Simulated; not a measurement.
Results at the PBE0-D4/def2-TZVP geometry: size of the dipole moment (PBE/def2-TZVPP) 0.47 D; HOMO–LUMO gap (ωB97M-V/def2-TZVPP) 10.23 eV; LUMO energy (PBE0/def2-TZVPP) -1.27 eV.

(1) Which molecule gave them?
A. `C=[N][GeH3]`
B. `C#CC(=C)[SiH3]`
C. `FC1=C[CH]1[GeH3]`
D. `[CH3][AlH][GeH2][CH3]`

Results:

(1) B. The others give `FC1=C[CH]1[GeH3]`: 1.11, 11.30, 0.12; `[CH3][AlH][GeH2][CH3]`: 1.37, 9.09, -1.57; `C=[N][GeH3]`: 1.27, 10.97, -0.68.

Wall-clock times of runs on species here: PBE0-D4/def2-TZVP vibrational analysis (2 runs), 1.8 to 2.9 min each. They ran on 2 to 4 threads of Intel Xeon Platinum 8175M (where recorded). Some shared hosts; development build.
